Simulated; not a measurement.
Lv I, 116 electrons, occupied as [Rn] 5f14 6d8 7s2 7p4 6f2 (a chosen configuration; the ground configuration is not known).

Calculated with a radial shooting solver on a logarithmic mesh with Libxc functionals: Dirac Kohn-Sham, XLYP, spin-unpolarised, spherical densities, point nucleus; open shells are shared between the two j in proportion to 2j + 1.

Energy parts (hartree):
| part | energy |
|---|---|
| total | -52517.4392 |
| kinetic | 81617.8939 |
| electron-nucleus | -151657.3489 |
| Hartree | 18288.3509 |
| exchange-correlation | -766.3351 |

Orbitals (lengths in bohr, moments of r in powers of bohr; <r^-3> diverges for s and p1/2; r(max) is where P^2 peaks):
orbital      occ.  eigenvalue (hartree)    r(max)      <r^4>  <r^-3>  small-component weight
1s1/2           2             -7850.790  0.004630  4.738e-08       -                2.31e-01
2s1/2           2             -1626.829   0.03182  5.527e-06       -                5.75e-02
2p1/2           2             -1575.248   0.02022  2.862e-06       -                5.76e-02
2p3/2           4             -1080.801   0.03315  9.988e-06   85070                4.19e-02
3s1/2           2             -439.7938   0.09266  0.0002034       -                2.02e-02
3p1/2           2             -417.5051   0.08424  0.0001646       -                2.01e-02
3p3/2           4             -296.9994    0.1092  0.0004041   23540                1.54e-02
3d3/2           4             -267.2656   0.08222  0.0002409    4276                1.53e-02
3d5/2           6             -247.9342   0.08810  0.0002990    2749                1.44e-02
4s1/2           2             -128.6168    0.2060   0.003821       -                7.92e-03
4p1/2           2             -118.1836    0.2008   0.003694       -                7.80e-03
4p3/2           4             -83.42723    0.2461   0.007937    7022                5.99e-03
4d3/2           4             -68.84214    0.2321   0.007410    1257                5.75e-03
4d5/2           6             -63.53782    0.2432   0.008823   776.3                5.40e-03
4f5/2           6             -44.45208    0.1977   0.007005   213.7                5.04e-03
4f7/2           8             -42.87316    0.2024   0.007594   192.0                4.90e-03
5s1/2           2             -35.32624    0.4089    0.05393       -                3.07e-03
5p1/2           2             -30.70123    0.4128    0.05880       -                2.94e-03
5p3/2           4             -20.48096    0.4964     0.1240    2060                2.19e-03
5d3/2           4             -14.23125    0.5099     0.1581   337.4                1.95e-03
5d5/2           6             -12.84309    0.5323     0.1891   204.0                1.81e-03
6s1/2           2              -7.71813    0.7972     0.8392       -                9.79e-04
6p1/2           2              -5.98816    0.8333      1.078       -                8.74e-04
5f5/2           6              -5.38027    0.5620     0.3459   43.82                1.38e-03
5f7/2           8              -5.06659    0.5737     0.3796   38.73                1.33e-03
6p3/2           4              -3.62084     1.020      2.558   452.9                5.87e-04
6d3/2         3.2              -1.65086     1.168      5.838   55.41                4.04e-04
6d5/2         4.8              -1.42894     1.231      7.428   32.15                3.60e-04
7s1/2           2              -1.26174     1.684      20.60       -                2.18e-04
7p1/2     1.33333              -0.80476     1.878      36.89       -                1.64e-04
7p3/2     2.66667              -0.45941     2.418      108.8   60.89                9.43e-05
7d3/2           0              -0.11589     3.655      928.7   3.445                3.28e-05
7d5/2           0              -0.10235     3.924       1236   1.939                2.84e-05
6f5/2    0.857143              -0.01289     4.814      25550  0.2360                1.51e-05
6f7/2     1.14286              -0.01153     7.393      34840  0.1511                1.12e-05

The highest occupied level is 6f7/2 at -0.314 eV. The configuration is held as typed, so some empty levels lie below it. The density falls to 0.001 e/bohr^3 at r = 4.79 bohr. Summed over all electrons, <r^2> = 302.7 bohr^2, which gives a Langevin (diamagnetic) susceptibility term of -240 x 10^-6 cm^3/mol.

Cost: the run behind this took 0.39 s of wall time on one thread (processor not recorded).
